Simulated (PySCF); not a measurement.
Steps of a relaxation of Ac(NH2)3

Ac(NH2)3 (singlet). PySCF 2.14.0, RKS r2SCAN, Ac Stuttgart RSC 1997 with ECP60, N def2-SVP, H def2-SVP; non-relativistic Hamiltonian with scalar-relativistic core potentials where named; density fitting; no spin-orbit coupling. Origin of the start: displaced along the imaginary mode. Columns: position (Å) and force (eV/Å). Energies are counted from the last step; some of the 19 steps are shown. Forces carry noise of the integration grid, about 0.01 to 0.03 eV/Å.

Run from Python with OMP_NUM_THREADS=4. Where DIIS fails, smearing, a level shift and second-order steps follow.
It took 2.9 min on 4 threads of Arm Neoverse V1 (shared host), from the converged density of the start.

```xyz
10
step 0  E = 0.817 eV
Ac    0.0000    0.0000    0.0000     0.00    0.00    0.00
N     2.4112    0.0000    0.0000     1.05    0.00    0.00
H     3.0497   -0.2500    0.8018    -0.55    0.22   -1.08
H     3.0497    0.2500   -0.8018    -0.55   -0.22    1.08
N    -1.2056    2.0882    0.0000    -0.52    0.91    0.00
H    -1.3083    2.7661    0.8018     0.08   -0.58   -1.08
H    -1.7413    2.5161   -0.8018     0.46   -0.37    1.08
N    -1.2056   -2.0881    0.0000    -0.52   -0.91    0.00
H    -1.7414   -2.5161    0.8018     0.46    0.37   -1.08
H    -1.3083   -2.7661   -0.8018     0.08    0.58    1.08
```

```xyz
10
step 6  E = 0.274 eV
Ac    0.0000    0.0000    0.0000     0.00    0.00    0.00
N     2.3756    0.0000    0.0000     0.36    0.00    0.00
H     3.0094   -0.6184    0.5211    -0.05   -0.02   -0.18
H     3.0095    0.6184   -0.5211    -0.05    0.02    0.18
N    -1.1878    2.0573    0.0000    -0.17    0.31    0.00
H    -0.9691    2.9155    0.5211     0.04   -0.03   -0.18
H    -2.0402    2.2971   -0.5211     0.01   -0.06    0.18
N    -1.1878   -2.0573    0.0000    -0.17   -0.31    0.00
H    -2.0403   -2.2970    0.5211     0.01    0.06   -0.18
H    -0.9692   -2.9154   -0.5211     0.04    0.03    0.18
```

```xyz
10
step 12  E = 0.018 eV
Ac    0.0000    0.0000    0.0000     0.00    0.00    0.00
N     2.3893    0.0000    0.0000     0.05    0.00    0.00
H     3.0227   -0.7967    0.1358    -0.07    0.06   -0.05
H     3.0227    0.7967   -0.1358    -0.07   -0.06    0.05
N    -1.1946    2.0692    0.0000    -0.02    0.04    0.00
H    -0.8214    3.0161    0.1358    -0.02   -0.09   -0.05
H    -2.2013    2.2194   -0.1358     0.08   -0.03    0.05
N    -1.1947   -2.0692    0.0000    -0.02   -0.04    0.00
H    -2.2014   -2.2194    0.1358     0.08    0.03   -0.05
H    -0.8214   -3.0161   -0.1358    -0.02    0.09    0.05
```

Task: Where does the relaxation end?

Result: It converges at step 18 in D3h:
```xyz
10
step 18  E = 0
Ac    0.0000    0.0000    0.0000
N     2.3822    0.0000    0.0000
H     3.0124   -0.8077   -0.0002
H     3.0125    0.8076    0.0002
N    -1.1911    2.0630    0.0000
H    -0.8067    3.0127   -0.0002
H    -2.2057    2.2050    0.0002
N    -1.1911   -2.0630    0.0000
H    -2.2057   -2.2050   -0.0002
H    -0.8068   -3.0127    0.0002
```

Task: How did the contacts change?

Result: 
```
     contact  start (Å)  end (Å)
Ac1–N2 (NH2)      2.411    2.382
Ac1–N5 (NH2)      2.411    2.382
Ac1–N8 (NH2)      2.411    2.382
```


No frequency check is given that shows the relaxed geometry to be a minimum.
